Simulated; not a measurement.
Reactions of CH6AlFSi (`[CH3][AlH][SiH2]F`).

Computed with an electronic-structure code on PBE0-D4/def2-TZVP structures; ΔE is electronic, products minus reactants. CCSD(T)/CBS is the MP2 limit (def2-TZVPP, def2-QZVPP) plus CCSD(T) − MP2 in def2-TZVPP, frozen cores. This one scheme is used for every species, atoms too. DFT in def2-TZVPP. Open shells (•) are unrestricted, without spin–orbit coupling. Spin–orbit coupling would lower the free atoms: a little for Al, C, F, Si. For Se outer-core shells are correlated without core-valence functions, so the limit isn't a true one: a few kJ/mol of doubt a bond, and 10 to 20 or more in all where bonds break to atoms. Scalar relativity is left out up to krypton. One conformer a species, not always the lowest. Close contacts that the SMILES don't draw, and that count in the energies: H···Al 1.98 Å in `[CH3][AlH][SiH2]S[SiH3]`.

```csv
reaction,CCSD(T)/CBS(def2) (kJ/mol)
`[CH3][AlH][SiH2]F` + `[SiH3]S` → `[CH3][AlH][SiH2]S[SiH3]` + H–F,30
`[CH3][AlH][SiH2]F` + `FCS` → `[CH3][AlH][S]CF` + `F[SiH3]`,-127
`[CH3][AlH][SiH2]F` + `O[SiH3]` → `F[SiH2]O[SiH3]` + `[CH3][AlH2]`,?
`[CH3][AlH][SiH2]F` + HCl → `[CH3][AlH][SiH2]Cl` + H–F,22
`[CH3][AlH][SiH2]F` → Al• + C• + F• + 6 H• + Si•,3292
`[CH3][AlH][SiH2]F` → `F[SiH2][AlH2]` + `[CH2]` (triplet),481
`[CH3][AlH][SiH2]F` + H₂Se → `[CH3][AlH][SiH2][SeH]` + H–F,48
`[CH3][AlH][SiH2]F` + H₂S → `[CH3][AlH][SiH2]S` + H–F,?
```

Question: Fill in the missing values. (Estimate.)

Answer: Computed: `[CH3][AlH][SiH2]F` + `O[SiH3]` → `F[SiH2]O[SiH3]` + `[CH3][AlH2]`: -138.4 kJ/mol; `[CH3][AlH][SiH2]F` + H₂S → `[CH3][AlH][SiH2]S` + H–F: +57.4 kJ/mol.

Largest T1 diagnostic: 0.018, for Al•.

Wall-clock times of runs on species here (2 to 14 atoms): PBE0-D4/def2-TZVPP single point (18 runs), 0.15 to 9.6 s each; PBE0-D4/def2-TZVP relaxation (18 runs), 0.6 s to 7.7 min each; CCSD(T)/def2-TZVPP single point (18 runs), 0.25 s to 14 min each; PBE0-D4/def2-TZVP vibrational analysis (16 runs), 1.2 s to 5.8 min each. They ran on 2 to 4 threads of various AMD EPYC and Arm Neoverse processors (where recorded). Some hosts were shared, and the program was a development build.
